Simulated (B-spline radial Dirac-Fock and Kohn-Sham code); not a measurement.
# X-ray emission lines of Mt⁷¹⁺

System: Mt⁷¹⁺, configuration [Kr] 4d2 (predicted ground configuration).

Calculated with an atomic code on a B-spline grid, using multi-electron Dirac-Fock with separately optimised hole states, Breit and Lamb-shift corrections added in first order. A line energy is the difference of two single-hole energies; the list is a selection of electric-dipole transitions between resolved j subshells. The model has no electron correlation.

| line | energy (keV) | wavelength (Å) |
| --- | --- | --- |
| Kβ2' | 176.348 | 0.070306 |
| Kβ2'' | 175.564 | 0.070621 |
| Kβ1 | 170.705 | 0.072630 |
| Kβ3 | 168.408 | 0.073621 |
| Kα1 | 151.808 | 0.081672 |
| Kα2 | 142.616 | 0.086936 |
| Lγ3 | 34.788 | 0.35640 |
| Lγ2 | 34.004 | 0.36462 |
| Lγ5 | 32.717 | 0.37896 |
| Lβ3 | 29.146 | 0.42540 |
| Lβ1 | 28.791 | 0.43063 |
| Lβ4 | 26.848 | 0.46180 |
